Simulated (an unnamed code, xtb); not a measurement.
# Relative energy of two isomers of C3H6BO+

Structure I: `B1CCC=[O+]1`, a singlet. Structure II: `B1C=CC[OH+]1`, a singlet. Both are isolated ions in the gas phase, relaxed with PBE0-D3(BJ)/def2-SVP; the shapes shown needn't be the lowest conformers.

I (Å):

```
atom    x (Å)    y (Å)    z (Å)
   C  -0.9390   0.6274   0.2381
   C  -1.3323  -0.0737   1.5382
   C  -1.8615  -1.3638   1.1146
   B  -1.3092  -0.4100  -0.8502
   O  -1.8643  -1.5737  -0.1320
   H  -1.2559  -0.4849  -2.0378
   H  -1.4705   1.5823   0.0761
   H   0.1313   0.8962   0.1882
   H  -0.5141  -0.2535   2.2667
   H  -2.1009   0.4344   2.1573
   H  -2.2537  -2.1647   1.7608
```

II (Å):

```xyz
11

C    -0.3008    0.2547   -0.1677
C    -0.4438    0.2214    1.1751
C    -1.7026   -0.4089    1.6422
B    -1.5283   -0.3919   -0.7871
O    -2.3365   -0.7713    0.3613
H    -1.9740   -0.6519   -1.8619
H     0.5685    0.6847   -0.6661
H     0.2656    0.6064    1.9150
H    -2.3825    0.2751    2.1739
H    -1.5591   -1.3343    2.2217
H    -3.2024   -1.2151    0.3411
```

Quicker runs give these differences E(II) − E(I): GFN2-xTB +4.8 kcal/mol; HF/STO-3G +2.2 kcal/mol (at GFN2-xTB geometries); r2SCAN-D4/def2-SVP +6.4 kcal/mol (at GFN2-xTB geometries).

Problem. Estimate E(II) − E(I) at the level CCSD(T)/def2-SVP + ΔMP2/def2-TZVPP.

Solution. Calculated at CCSD(T)/def2-SVP + ΔMP2/def2-TZVPP: E(II) − E(I) = +2.3 kcal/mol, so structure I lies lower.

How the difference moves with the method:

```
                             level              geometry  E(II) − E(I) (kcal/mol)  departure from the last row (kcal/mol)  job, with rough time for the two
                          GFN2-xTB              GFN2-xTB                      +4.8                                    +2.6                      optimisation
                         HF/STO-3G              GFN2-xTB                      +2.2                                    −0.1               single point, 1.6 s
                r2SCAN-D4/def2-SVP              GFN2-xTB                      +6.4                                    +4.1               single point, 8.7 s
              PBE0-D3(BJ)/def2-SVP  PBE0-D3(BJ)/def2-SVP                      +5.1                                    +2.8                optimisation, 70 s
                       HF/def2-SVP  PBE0-D3(BJ)/def2-SVP                      +5.9                                    +3.6           part of the CCSD(T) run
                      MP2/def2-SVP  PBE0-D3(BJ)/def2-SVP                      +2.2                                    −0.1           part of the CCSD(T) run
                  CCSD(T)/def2-SVP  PBE0-D3(BJ)/def2-SVP                      +2.7                                    +0.4                      single point
CCSD(T)/def2-SVP + ΔMP2/def2-TZVPP  PBE0-D3(BJ)/def2-SVP                      +2.3                                                        single point, 67 s
```

As drawn, II has 1 C=C, 1 C–O, 1 O–H in place of 1 C–C, 1 C=O, 1 C–H.

None of the levels shown reverses the order. The largest departure from CCSD(T)/def2-SVP + ΔMP2/def2-TZVPP is that of r2SCAN-D4/def2-SVP, 4.1 kcal/mol. The last row adds to CCSD(T) the change of the MP2 difference between the two basis sets, here −0.4 kcal/mol.

With harmonic frequencies from PBE0-D3(BJ)/def2-SVP (ideal gas, rigid rotor, one conformer each, 298.15 K, 1 atm): the zero-point term adds +1.4 kcal/mol; ΔH is +3.6 and ΔG +3.9 kcal/mol.

The correlated steps freeze 5 core orbitals. Run with the unnamed code, xtb 6.7.1; the last row on 2 threads of Intel(R) Xeon(R) Processor @ 2.50GHz (Skylake/Cascade Lake) on a shared host.

Wall-clock times with 11 atoms in the input: unnamed code (12 runs), 0.72 s to 5 min each. They ran on 2 threads of Intel Xeon at 2.5 GHz (Skylake/Cascade Lake). The machines were shared, and the unnamed code was a development build.
